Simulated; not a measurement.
Reactions of C2H4ClInSi, SMILES `C#[C][In]([SiH3])[Cl]`.

Isolated molecules relaxed with PBE0-D4/def2-TZVP; ΔE leaves out vibrations. CCSD(T)/CBS adds triple-zeta CCSD(T) − MP2 to the extrapolated MP2 energy (def2 sets, frozen cores). This one scheme is used for every species. DFT in def2-TZVPP. def2 core potentials past Kr. For In outer-core shells are correlated without core-valence functions, which leaves a few kJ/mol of doubt a bond. Each species was taken in one conformer, which may not be the lowest.

```json
{"reaction": "`C#[C][In]([SiH3])[Cl]` + CH₄ → `[CH3][In]([SiH3])[Cl]` + acetylene", "PBE0-D4 (eV)": "0.47"}
{"reaction": "`C#[C][In]([SiH3])[Cl]` + `CO[SiH](Cl)Cl` → `[SiH3][In]([Cl])[Cl]` + `C#C[SiH](Cl)OC`", "PBE0-D4 (eV)": "-0.35"}
{"reaction": "`C#[C][In]([SiH3])[Cl]` + `N[SiH2]O[SiH3]` → `[SiH3]N[SiH2]O[SiH3]` + `C#[C][InH][Cl]`", "PBE0-D4 (eV)": "-0.09"}
{"reaction": "`C#[C][In]([SiH3])[Cl]` + `N[SiH](F)F` → `F[SiH](F)N[SiH3]` + `C#[C][InH][Cl]`", "PBE0-D4 (eV)": "-0.05"}
{"reaction": "`C#[C][In]([SiH3])[Cl]` + H–F → `C#[C][In]([F])[Cl]` + SiH₄", "PBE0-D4 (eV)": "0.00"}
{"reaction": "`C#[C][In]([SiH3])[Cl]` + `C#CNC` → `C#CN(C)[SiH3]` + `C#[C][InH][Cl]`", "PBE0-D4 (eV)": "0.00"}
```

**Question.** Give the CCSD(T)/CBS values in the same order. (An estimate is asked.)

**Answer.** Computed: 0.49, -0.31, -0.17, -0.14, -0.11, -0.10 eV.

Largest T1 diagnostic: 0.015, for `C#[C][In]([F])[Cl]`.

Wall-clock times of runs on species here (2 to 14 atoms): PBE0-D4/def2-TZVPP single point (17 runs), 0.15 to 14 s each on 2 to 4 threads, plus one NVIDIA H100 GPU for 2 of the runs; PBE0-D4/def2-TZVP vibrational analysis (15 runs), 1.2 s to 3 min each on 2 to 4 threads. They ran on various AMD EPYC and Arm Neoverse processors (where recorded). Some hosts and some GPUs were shared, and the program was a development build.
